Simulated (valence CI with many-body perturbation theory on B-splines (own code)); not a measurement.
# Fm³⁷⁺: key properties

Calculated by valence CI with perturbative core correlation (CI+MBPT): three valence electrons over a frozen Dirac-Fock core [Kr] 4d10 4f14, radial functions for each j: 11 s, 11 p, 9 d, 7 f, 5 g, 2 h, 1 i, with the one-electron correlation potential Σ1, the two-electron term Σ2, the three-electron term Σ3, Breit, model QED; selected CI, second order for the rest (own B-spline code, finite nucleus).

The last digits are not significant, and no measured levels were compared; by estimate large intervals hold to a few tenths of a per cent, small ones and those within an open d or f shell to about a per cent. The list stops below the first excitations out of the core.

Levels are named by their leading jj configuration (3d3/2^4 stands for four electrons in 3d with j = 3/2), which in mixed levels can hold well under half, so a name can repeat and another be missing.

Rates and lifetimes use the calculated energies. Strong lines usually hold to 10 to 20 %, long lifetimes can be off by a factor of two.

**Question.** What is the ground level?

**Answer.** (5s^2 5p1/2) J=1/2, composition 100 % 5s2 5p 2P°, g = 0.661.

**Question.** What is the ionisation energy?

**Answer.** 1431.7 eV; NIST lists 1420 ± 70 eV (theoretical).

**Question.** Where does the other parity begin?

**Answer.** At (5s 5p1/2^2) J=1/2, 683660 cm⁻¹.

**Question.** How well does LS coupling describe the low levels?

**Answer.** Among the lowest 7 levels the leading LS term, summed over configurations, holds 76 % on average. For single configurations the figures are 76 % in LS and 99 % in jj coupling. Terms mix most in the J = 1/2 level at 683660 cm⁻¹, where the leading one holds 52 %.

**Question.** Name the longest-lived excited levels whose lifetime is computed, and their main decay.

**Answer.** (5s^2 5p3/2) J=3/2 at 1019100 cm⁻¹ lives 43.6 ns, mostly by E1 to (5s 5p1/2^2) J=1/2.

Cost: the calculation behind this took 64 s on one thread of Intel Xeon 6975P-C (Granite Rapids). The host was shared, so the time is rough.
